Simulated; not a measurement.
Compare A (`C[C](=O)[GaH][SiH3]`) with its isomer B (`C=[CH][Ga]([OH])[SiH3]`).

Isolated molecules relaxed with PBE0-D4/def2-TZVP; ΔE leaves out vibrations. CBS: MP2 limit from def2 TZ/QZ plus the TZ coupled-cluster correction, frozen cores. DFT in def2-TZVPP. For Ga outer-core shells are correlated without core-valence functions, which leaves a few kJ/mol of doubt a bond. Scalar relativity is left out up to krypton. Each species was taken in one conformer, which may not be the lowest.

(1) Which is lower in electronic energy at CCSD(T)/CBS, and by how much? (Best estimate.)

(2) Give E(B) − E(A) in kJ/mol with CCSD(T)/def2-TZVPP, ωB97M-V, CCSD/def2-TZVPP, HF/def2-TZVPP, B2PLYP, r2SCAN-D4, CCSD(T)/def2-SVP. (Best estimate.)

(3) Does the order hold for the free energy at 298.15 K (harmonic terms from PBE0-D4)? (An estimate is asked.)

Largest T1 diagnostic: 0.017.

Answers

(1) The program gave: B, by 111.2 kJ/mol.

(2) The calculation gave: CCSD(T)/def2-TZVPP -107.3, ωB97M-V -96.2, CCSD/def2-TZVPP -109.2, HF/def2-TZVPP -104.1, B2PLYP -100.3, r2SCAN-D4 -87.2, CCSD(T)/def2-SVP -83.5. None reverses the order clearly.

(3) The program gave: Yes: G(B) − G(A) = -100.6 kJ/mol, for one conformer each. Modes under 60 cm⁻¹, often nearly free rotors, make the harmonic entropy too high.

Leaving LDA and LC-ωPBE aside and taking each functional with its dispersion term where it has one, the values, not all of them listed here, spread over 27.1 kJ/mol, from BHLYP-D4 to revPBE-D4. At CCSD(T), def2-SVP lies +27.7 kJ/mol from the extrapolated value and def2-TZVPP +3.9 kJ/mol.

Wall-clock times of runs on species here (12 atoms): revPBE-D4/def2-TZVPP single point (2 runs), 1.4 to 2.6 s each; BHLYP-D4/def2-TZVPP single point (2 runs), 2.5 to 4.8 s each; CCSD(T)/def2-SVP single point (2 runs), 6 to 14 s each; CCSD(T)/def2-TZVPP single point (2 runs), 2.4 to 6.4 min each. They ran on 4 threads of Arm Neoverse V2 or Intel Xeon Platinum 8581C. The hosts were shared, and the program was a development build.
